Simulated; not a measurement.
`B[SiH2]CCl` + PH₃ → `P[SiH2]CCl` + BH₃  (cleavage of the Si–B bond)

Isolated molecules relaxed with PBE0-D4/def2-TZVP; ΔE leaves out vibrations. CBS: MP2 limit from def2 TZ/QZ plus the TZ coupled-cluster correction, frozen cores. This one scheme is used for every species. DFT in def2-TZVPP. One conformer a species, not always the lowest. Close contacts that the SMILES don't draw, and that count in the energies: Cl···B 2.22 Å in `B[SiH2]CCl`.

```tsv
level	ΔE (eV)
LDA (SPW92)	-0.01
revPBE	-0.27
PBE0	-0.29
HF/def2-QZVPP	-0.74
```

(1) What does CCSD(T)/CBS give? (Estimate.)

Largest T1 diagnostic among the species: 0.013.

Answers

(1) Computed: -0.41 eV. The listed levels differ from it by 0.40, 0.14, 0.12, -0.33 eV.

From r2SCAN to r2SCAN0 (25 % exact exchange), in def2-TZVPP and without D4, ΔE moves by −0.05 eV. At CCSD(T), def2-SVP lies +0.08 eV from the extrapolated value and def2-TZVPP +0.03 eV.

CCSD(T)/CBS has its own doubt, a few kJ/mol and more with outer-core shells, so smaller differences from it don't rank the levels.

Wall times of runs on species here (4 to 10 atoms): CCSD(T)/def2-SVP single point (4 runs), 0.2 to 4 s each; PBE0-D4/def2-TZVP vibrational analysis (4 runs), 3.5 s to 3.4 min each. They ran on 2 threads of Arm Neoverse V1 or Arm Neoverse V2 (where recorded). Some hosts were shared, so the times are rough. The program was a development build.
